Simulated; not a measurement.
The gradient vanishes at this geometry of SiH6 (point group C2v).

```xyz
7

Si    -0.4200    -0.0297     0.0000
H      0.9488    -0.1331     0.9726
H      0.9488    -0.1331    -0.9726
H      1.2993    -0.1595     0.0000
H     -0.0833     1.4121     0.0000
H     -1.9248     0.0839     0.0000
H     -0.3037    -1.5056     0.0000
```
Charge 0, spin multiplicity 1.

Task: A frequency calculation with frozen-core MP2/def2-TZVP, restricted as run follows. What does it show?

Result: First-order saddle, 1716i cm⁻¹. Modes (cm⁻¹): 1716i, 571, 921, 942, 1022, 1062, 1248, 1291, 1424, 1741, 1886, 2004 (the lowest ones). The lowest imaginary mode moves mainly H4, H2, H3, H5, H7. Stepping along it and relaxing lowers the energy by 77.9 kcal/mol: it ends as separated H4Si + H2 (closest contact H2···H4 3.4 Å), SMILES [H][H].[SiH4], and the point group is then Cs (very flat minimum (lowest mode 18 cm⁻¹; its symmetry is not resolved)). At the end point: Distances between the pieces and their soft modes are only loosely converged.
